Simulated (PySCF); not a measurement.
## Two-component Hartree-Fock for No²⁺ (nobelium, charge +2)

Start: [Rn] 5f14. Calculated with PySCF 2.14 in dyall-v2z (26s23p17d12f2g, 282 functions): generalised Hartree-Fock with the X2C-1e Hamiltonian and a Gaussian nucleus; one run each with spin-orbit coupling (SO) switched off, then screened by Boettger's factors.

```tsv
spinor shell	electrons	ε, spin-free (eV)	ε, screened SO (eV)	weight of nominal j (screened SO)	rms radius, screened SO (bohr)
1s1/2	2	-150275.9	-150117.5	1.000	0.0129
2s1/2	2	-29479.7	-29428.8	1.000	0.0525
2p1/2	2	-23575.1	-28465.7	1.000	0.0435
2p3/2	4	-23575.1	-21990.0	1.000	0.0545
3s1/2	2	-7786.0	-7769.4	1.000	0.135
3p1/2	2	-6169.8	-7327.5	1.000	0.127
3p3/2	4	-6169.8	-5780.7	1.000	0.149
3d3/2	4	-4936.0	-5107.4	1.000	0.128
3d5/2	6	-4936.0	-4812.7	1.000	0.134
4s1/2	2	-2156.4	-2151.0	1.000	0.287
4p1/2	2	-1624.1	-1943.7	1.000	0.285
4p3/2	4	-1624.1	-1514.9	1.000	0.325
4d3/2	4	-1147.4	-1191.8	1.000	0.320
4f5/2	6	-677.03	-686.81	1.000	0.314
4f7/2	8	-677.03	-665.45	1.000	0.319
5s1/2	2	-527.01	-525.58	1.000	0.582
5p1/2	2	-353.79	-437.13	1.000	0.601
5p3/2	4	-353.79	-325.37	1.000	0.685
5d3/2	4	-184.80	-194.78	1.000	0.753
5d5/2	6	-184.80	-177.38	1.000	0.783
6s1/2	2	-90.538	-90.481	1.000	1.30
6p1/2	2	-47.330	-61.565	1.000	1.44
6p3/2	4	-47.330	-42.984	1.000	1.74
5f5/2	6	-28.918	-30.210	1.000	1.12
5f7/2	8	-28.918	-27.445	1.000	1.17
```

Q: Where does 4d5/2 lie, and what is the 4d spin-orbit splitting (screened SO)?

A: At -1114.7 eV, 77.145 eV above 4d3/2.

```tsv
quantity	spin-free	screened SO
E (hartree)	-36534.34284	-36714.08736
M_J	0	0
⟨J²⟩	0.000	0.000
⟨L²⟩	0.000	0.727
⟨S²⟩	0.000	0.727
```

Breit and QED terms are absent; they matter most for the inner s and p1/2 levels.

Densities and radii are taken from the X2C orbitals without a picture-change correction, which distorts them close to the nucleus.

Without spin-orbit coupling the j labels of p, d and f shells carry no meaning; the spin-free column gives the mean over the occupied spinors of each nl shell.

Time and hardware: of two timed runs behind this, the shorter needed 56 s of wall time and the longer 98 s, on 8 threads of Arm Neoverse V1. The hosts were shared, so the times are rough. Work shared with other runs, such as the integrals, isn't counted.
